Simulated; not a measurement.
U XXXIII, configuration [Kr] 4d10 4f14. All-electron calculation, scalar-relativistic Kohn-Sham, SCAN, spin-polarised, spherical densities, finite nucleus; meta-GGA in the generalised Kohn-Sham scheme; Fermi nuclear charge, rms radius 5.8571 fm. Program: a radial shooting solver on a logarithmic mesh with Libxc functionals. Some entries of the table are withheld. Estimate them.

orbital,occ.,eigenvalue (eV),<r> (bohr),r(max) (bohr)
1s,2,-117023.7,0.01366,0.008128
2s,2,-22695.03,0.05728,0.04827
2p,6,-19026.28,0.05336,0.04125
3s,2,-6435.766,0.1475,0.1364
3p,6,-5411.597,0.1517,0.1391
3d,10,-4521.344,0.1380,(1)
4s,2,-2310.211,0.3173,0.3032
4p,6,-1970.212,0.3396,0.3230
4d,10,-1626.746,0.3491,0.3248
4f,14,(2),0.3381,0.2797

Answer. 
(1) 3d r(max) (bohr): 0.1139
(2) 4f eigenvalue (eV): -1266.732

Time and hardware: the calculation behind this took 0.25 s of wall time on one thread (processor not recorded).
